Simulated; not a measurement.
Consider the substitution at a C–Si bond: `BN(C)[SiH2]C` + `[SH][SnH]([Cl])[Cl]` → `C[S][SnH]([Cl])[Cl]` + `BN(C)[SiH3]`.

Gas-phase electronic energies from the program, PBE0-D4/def2-TZVP geometries. CBS: MP2 limit from def2 TZ/QZ plus the TZ coupled-cluster correction, frozen cores. DFT in def2-TZVPP. B3LYP here is the variant with VWN-RPA as its local correlation; programs differ in this. HSE06 is defined as in plane-wave codes. Elements past krypton have def2 core potentials. For Sn outer-core shells are correlated without core-valence functions, which leaves a few kJ/mol of doubt a bond. Each species was taken in one conformer, which may not be the lowest.

(1) Is it downhill or uphill in electronic energy at CCSD(T)/CBS, and by how much? (An estimate is asked.)

(2) What do these levels give: BLYP-D4, B97M-V, B3LYP-D4, r2SCANh-D4, r2SCAN0-D4, HSE06-D4, CAM-B3LYP-D4, r2SCANh, BHLYP, MP2/def2-SVP, SCS-MP2/def2-TZVPP, MP2/def2-QZVPP? (An estimate is asked.)

Largest T1 diagnostic among the species: 0.012.

Answers

(1) The calculation gave: Uphill: ΔE = +0.54 eV.

(2) Computed: BLYP-D4 0.49, B97M-V 0.60, B3LYP-D4 0.52, r2SCANh-D4 0.57, r2SCAN0-D4 0.57, HSE06-D4 0.54, CAM-B3LYP-D4 0.55, r2SCANh 0.57, BHLYP 0.56, MP2/def2-SVP 0.52, SCS-MP2/def2-TZVPP 0.52, MP2/def2-QZVPP 0.53 eV.

Leaving LDA and LC-ωPBE aside and taking each functional with its dispersion term where it has one, the values spread over 0.10 eV, from BLYP-D4 to B97M-V. From BLYP to BHLYP (50 % exact exchange), in def2-TZVPP and without D4, ΔE moves by +0.04 eV.

Wall times of runs on species here (6 to 15 atoms): BLYP-D4/def2-TZVPP single point (4 runs), 2.4 to 6.5 s each on 2 to 4 threads; CCSD(T)/def2-TZVPP single point (4 runs), 13 s to 13 min each on 2 to 4 threads, plus one NVIDIA H100 GPU for 2 of the runs. They ran on AMD EPYC 7R13 or Arm Neoverse V2 (where recorded). Some hosts and some GPUs were shared with other jobs. The program was a development build.
